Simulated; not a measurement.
Results of a calculation; reference values are marked as such.
Coulomb parameter of the 5f shell of neutral uranium in the model configuration [Rn] 5f2 6d1 7s2 7p1, as a second difference U = [E(n + 0.5) + E(n - 0.5) - 2 E(n)] / (0.5)^2 with all orbitals relaxed. "Bare": the charge of the atom changes with n. "Screened": the 7p shell takes up the change at fixed total charge, which measures U(5f,5f) + U(7p,7p) - 2 U(5f,7p). Code: a radial shooting solver on a logarithmic mesh with Libxc functionals. Model: scalar-relativistic Kohn-Sham, LDA (Slater exchange, Perdew-Wang correlation), spin-unpolarised, spherical densities, finite nucleus; Fermi nuclear charge, rms radius 5.8571 fm.

case                      configuration  E - E(n) (eV)
start              [Rn] 5f2 6d1 7s2 7p1          0.000
bare +0.5        [Rn] 5f2.5 6d1 7s2 7p1         -3.337
bare -0.5        [Rn] 5f1.5 6d1 7s2 7p1          5.935
screened +0.5  [Rn] 5f2.5 6d1 7s2 7p0.5         -2.884
screened -0.5  [Rn] 5f1.5 6d1 7s2 7p1.5          4.157

U(bare) = 10.395 eV, U(screened by 7p) = 5.089 eV, against the Slater integral F0(5f,5f) = 17.988 eV with frozen orbitals. The step up makes a negative ion, whose loosely bound charge lowers the bare value.

Timing: 5 timed runs behind this took 0.18 to 0.25 s of wall time each (median 0.19 s), on one thread (processor not recorded).
